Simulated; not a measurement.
The numbers below are computed, except where a source is named.
Removal energies from the hassium ion Hs8+, [Rn] 5f14, by Delta-SCF beside the eigenvalue of the level emptied. Level of theory: scalar-relativistic Kohn-Sham, PBE, spin-polarised, spherical densities, finite nucleus; Fermi nuclear charge, rms radius of each element as measured or else 0.836 A^(1/3) + 0.57 fm (a radial shooting solver on a logarithmic mesh with Libxc functionals). Open shells are filled with parallel spins first.

removed from          final configuration  Delta-SCF (eV)  -eigenvalue (eV)
6p                          [Hg] 5f14 6p5          156.69            148.18
5f                              [Rn] 5f13          159.96            148.05
6s            [Xe] 4f14 5d10 5f14 6s1 6p6          218.61            208.72
5d             [Xe] 4f14 5d9 5f14 6s2 6p6          336.95            324.03

Timing: 5 timed runs behind this needed 0.42 s of wall time each, on one thread (processor not recorded).
